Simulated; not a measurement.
Values are calculated unless marked as measured or tabulated.
The protactinium ion Pa14+, 77 electrons, occupied as [Kr] 4d10 4f14 5s1 5p6 5d10 (not the ground configuration). Code: a radial shooting solver on a logarithmic mesh with Libxc functionals. Model: scalar-relativistic Kohn-Sham, LDA (Slater exchange, Perdew-Wang correlation), spin-polarised, spherical densities, finite nucleus; open shells are filled with parallel spins first (spin-orbit coupling, left out, can overturn this in heavy ions); Fermi nuclear charge, rms radius 5.6995 fm.

Radial electron density D(r) = 4 pi r^2 rho(r):

r (bohr),D(r) (e/bohr),spin D(r)
0.002422,60.05,0.0566
0.003179,78.42,0.0703
0.004173,98.04,0.0814
0.005477,115.9,0.0848
0.007132,127.8,0.0753
0.009362,130.6,0.0498
0.01229,124.1,0.0165
0.016,116.1,0.000543
0.021,119.1,0.0352
0.02757,141.8,0.126
0.03618,170.7,0.193
0.04712,176.0,0.129
0.06185,152.6,0.00609
0.08118,142.4,0.127
0.1057,164.6,0.378
0.1387,161.2,0.174
0.1821,114.8,0.0415
0.239,108.2,0.684
0.3113,121.2,0.440
0.4086,81.94,0.0874
0.5363,42.31,1.69
0.6983,34.84,2.17
0.9166,23.14,0.840
1.203,7.357,0.0870
1.579,0.9480,-0.00314
2.056,0.04431,-0.000528
2.699,0.0004504,-0.00000843

D(r) has 4 maxima, at r = 0.00878, 0.0431, 0.120, 0.299 bohr, and minima at 0.0176, 0.0761, 0.214 bohr, inside which lie 1.84, 10.88, 30.22 electrons.

The run behind this took 0.35 s (wall time) on one thread (processor not recorded).
